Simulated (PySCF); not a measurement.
# Electron correlation in Po⁺ (polonium, charge +1)

[Xe] 4f14 5d10 6s2 6p2 6d1, one real determinant (an excited configuration). All numbers are calculated (PySCF 2.14, scalar relativity by spin-free X2C-1e, in x2c-TZVPPall with one added diffuse shell each of s, p, d, f type (12s8p7d4f, 99 functions)). Frozen: [Xe] 4f14 5d10; 5 electrons correlated.

| level | correlation energy (mhartree) |
| --- | --- |
| CCSD | -74.02 |
| (T) | -7.40 |
| CCSD(T) | -81.42 |

Diagnostics: T1 = 0.039, D1 = 0.1200, largest double amplitude 0.539.

The real determinant used has ⟨L²⟩ near 8 against 12 for a pure F term, so it mixes terms. Spin-orbit coupling is strong in this species (close to jj coupling), so the high-spin LS determinant is a model state, not a physical level. The outer electron is Rydberg-like, and this basis confines it to a smaller radius and binds it less than a complete one would. T1 exceeds 0.03, a sign that the reference determinant is poor. A double-excitation amplitude exceeds 0.15, a sign of near-degeneracy.

Cost of the coupled-cluster step: about 9 core-seconds, for 5 correlated electrons.

Iterations:

```
CC2 = 0
CCSD nocc = (np.int64(4), np.int64(1)), nmo = (60, 60)
frozen orbitals [[0, 1, 2, 3, 4, 5, 6, 7, 8, 9, 10, 11, 12, 13, 14, 15, 16, 17, 18, 19, 20, 21, 22, 23, 24, 25, 26, 27, 28, 29, 30, 31, 32, 33, 34, 35, 36, 37, 38], [0, 1, 2, 3, 4, 5, 6, 7, 8, 9, 10, 11, 12, 13, 14, 15, 16, 17, 18, 19, 20, 21, 22, 23, 24, 25, 26, 27, 28, 29, 30, 31, 32, 33, 34, 35, 36, 37, 38]]
max_cycle = 100
direct = 0
conv_tol = 1e-08
conv_tol_normt = 1e-06
diis_space = 8
diis_start_cycle = 0
Init t2, MP2 energy = -0.0527078201666272
Init E_corr(UCCSD) = -0.052707820167835
cycle = 1  E_corr(UCCSD) = -0.0623295981554739  dE = -0.00962177799  norm(t1,t2) = 0.0619419
cycle = 2  E_corr(UCCSD) = -0.0652404074072976  dE = -0.00291080925  norm(t1,t2) = 0.0416503
cycle = 3  E_corr(UCCSD) = -0.0696241306163079  dE = -0.00438372321  norm(t1,t2) = 0.0338236
cycle = 4  E_corr(UCCSD) = -0.070103918009681  dE = -0.000479787393  norm(t1,t2) = 0.0227409
cycle = 5  E_corr(UCCSD) = -0.0698697772889049  dE = 0.000234140721  norm(t1,t2) = 0.0249351
cycle = 6  E_corr(UCCSD) = -0.0714836336706921  dE = -0.00161385638  norm(t1,t2) = 0.0173467
cycle = 7  E_corr(UCCSD) = -0.0705353692254938  dE = 0.000948264445  norm(t1,t2) = 0.0131345
cycle = 8  E_corr(UCCSD) = -0.0711741388658735  dE = -0.00063876964  norm(t1,t2) = 0.0130909
cycle = 9  E_corr(UCCSD) = -0.0728407271645495  dE = -0.0016665883  norm(t1,t2) = 0.0113987
cycle = 10  E_corr(UCCSD) = -0.0742708933902971  dE = -0.00143016623  norm(t1,t2) = 0.0056777
cycle = 11  E_corr(UCCSD) = -0.0739269577072272  dE = 0.000343935683  norm(t1,t2) = 0.00158854
cycle = 12  E_corr(UCCSD) = -0.0740377056780936  dE = -0.000110747971  norm(t1,t2) = 0.000627698
cycle = 13  E_corr(UCCSD) = -0.0740202588664093  dE = 1.74468117e-05  norm(t1,t2) = 0.000135699
cycle = 14  E_corr(UCCSD) = -0.0740208902852729  dE = -6.31418864e-07  norm(t1,t2) = 3.48874e-05
cycle = 15  E_corr(UCCSD) = -0.0740224503601146  dE = -1.56007484e-06  norm(t1,t2) = 8.38315e-06
cycle = 16  E_corr(UCCSD) = -0.0740221035144808  dE = 3.46845634e-07  norm(t1,t2) = 2.61975e-06
cycle = 17  E_corr(UCCSD) = -0.0740221313711371  dE = -2.78566563e-08  norm(t1,t2) = 1.05013e-06
cycle = 18  E_corr(UCCSD) = -0.0740221204010322  dE = 1.09701049e-08  norm(t1,t2) = 4.00095e-07
cycle = 19  E_corr(UCCSD) = -0.0740221186705628  dE = 1.73046937e-09  norm(t1,t2) = 2.31992e-07
UCCSD converged
E(UCCSD) = -22190.94005346126  E_corr = -0.0740221186705628
UCCSD(T) correction = -0.00740034946663773
```

The reference is one real determinant that mixes LS terms of this configuration.

Spin-orbit coupling is strong in this species, so the high-spin LS determinant is a model state.
